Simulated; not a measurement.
**CH5SSn−: structure from calculated spectroscopic constants**

These gas-phase data were calculated for one isomer of CH5SSn− at B3LYP-D3(BJ)/def2-SVPD (harmonic, unscaled wavenumbers; equilibrium rotational constants with average atomic masses):

```
rotational constants            : 9.213, 2.669, 2.165 GHz
all wavenumbers above 1500 cm⁻¹ : 3118, 3105, 3011, 1720, 1695
```

Candidates:

(1) `[CH3][SnH2][S-]`, a singlet
(2) `[CH3][SnH-][SH]`, a singlet

Q: Assign the data to one candidate and say why.

A: Candidate (1). No mode falls between 2500 and 2800 cm⁻¹, where the S–H stretch of (2) would stand.

The same quantities for all candidates:

```
     rotational constants (GHz)   wavenumbers above 1500 cm⁻¹  E above the lowest, B3LYP-D3(BJ)/def2-SVPD (kcal/mol)
(1)         9.213, 2.669, 2.165  3118, 3105, 3011, 1720, 1695                                                    6.7
(2)         6.532, 2.482, 1.884  3100, 3073, 2988, 2666, 1543                                                    0.0
```

Harmonic stretches to hydrogen usually lie a few per cent above observed fundamentals. Each candidate is one conformer. Atoms past krypton carry core potentials. Programs: an electronic-structure code.

Cost: 4 timed runs behind this (inputs of 8 atoms) took 20 s to 2.1 min of wall time each, on 2 threads of Arm Neoverse V1. Launch command: `dft run input.yaml --threads 2 --pin off --max-ram 4350MiB --events-out events.jsonl --progress --plain --runs-dir runs`. The hosts were shared, so the times are rough. The program was a development build.
